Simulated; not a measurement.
Reaction (silylene formation by 1,1-elimination): `O[SiH](O)C[SiH](O)F` → `OC[SiH](O)F` + `O[SiH]`

Program: an electronic-structure code. Geometries: PBE0-D4/def2-TZVP. ΔE: electronic, gas phase. CBS: MP2 limit from def2 TZ/QZ plus the TZ coupled-cluster correction, frozen cores. This one scheme is used for every species. DFT in def2-TZVPP. B3LYP here is the variant with VWN-RPA as its local correlation; programs differ in this. Each species was taken in one conformer, which may not be the lowest.

`O[SiH](O)C[SiH](O)F`:

Z-matrix (Å, degrees):
```
Si
O 1 1.662
C 1 1.857 2 103.1
O 1 1.636 2 112.3 3 120.4
H 1 1.480 2 109.7 3 -123.4
H 2 0.959 1 117.4 3 179.4
Si 3 1.856 1 110.9 2 53.5
H 3 1.095 1 109.0 2 175.1
H 3 1.095 1 109.8 2 -66.9
H 4 0.962 1 116.3 2 -74.0
O 7 1.625 3 111.0 1 -61.9
F 7 1.614 3 104.9 1 57.2
H 7 1.475 3 116.2 1 174.3
H 11 0.967 7 113.5 3 34.2
```

`OC[SiH](O)F`:

```xyz
10

O     1.003    0.331    1.323
C    -0.132    0.829    0.605
Si   -0.549   -0.404   -0.744
O     0.775   -0.691   -1.651
F    -0.984   -1.737    0.035
H     0.722   -0.437    1.829
H     0.174    1.784    0.170
H    -0.973    1.046    1.276
H    -1.649   -0.042   -1.662
H     1.612   -0.680   -1.180
```

`O[SiH]`:

Z-matrix (Å, degrees):
```
O
Si 1 1.657
H 1 0.961 2 114.2
H 2 1.532 1 94.4 3 180.0
```

```tsv
level	ΔE (kJ/mol)	difference from CCSD(T)/CBS
PBE-D4	431.1	-21.5
r2SCAN-D4	467.5	14.9
PBE0-D4	453.2	0.6
B3LYP-D4	437.7	-14.9
ωB97X-V	452.7	0.1
ωB97M-V	445.5	-7.1
r2SCAN	463.6	11.0
B3LYP	415.2	-37.4
HF/def2-TZVPP	432.5	-20.1
MP2/def2-TZVPP	471.2	18.6
SCS-MP2/def2-TZVPP	450.8	-1.8
CCSD/def2-TZVPP	442.2	-10.4
HF/def2-QZVPP	432.7	-19.9
HF/CBS(def2)	432.7	-19.9
MP2/CBS(def2)	479.1	26.5
CCSD/CBS(def2)	450.1	-2.5
CCSD(T)/CBS	452.6	0
```

Largest T1 diagnostic among the species: 0.016.

The D4 term adds +22.4 kJ/mol with B3LYP and +12.4 kJ/mol with PBE0; it sums over pairs of atoms, weighted by their polarisabilities, and B3LYP, whose exchange is more repulsive, gets the larger term. From PBE to PBE0 (25 % exact exchange), in def2-TZVPP and without D4, ΔE moves by +23.8 kJ/mol. In def2-TZVPP, CCSD(T) changes the Hartree–Fock value by +12.2 kJ/mol (the triples alone add +2.5 kJ/mol) and MP2 changes it by +38.7 kJ/mol.

CCSD(T)/CBS has its own doubt, a few kJ/mol and more with outer-core shells, so smaller differences from it don't rank the levels.

Wall-clock times of runs on species here (4 to 14 atoms): PBE0-D4/def2-TZVPP single point (3 runs), 0.3 to 2.7 s each on 2 to 4 threads, plus one NVIDIA H100 GPU for one of the runs; B3LYP-D4/def2-TZVPP single point (3 runs), 0.4 to 4 s each on 2 to 4 threads, plus one NVIDIA H100 GPU for one of the runs; CCSD(T)/def2-QZVPP single point, 8.5 s on 4 threads; PBE0-D4/def2-TZVP vibrational analysis (2 runs), 6 to 91 s each on 4 threads. They ran on various AMD EPYC and Arm Neoverse processors (where recorded). Some hosts and some GPUs were shared, and the program was a development build.
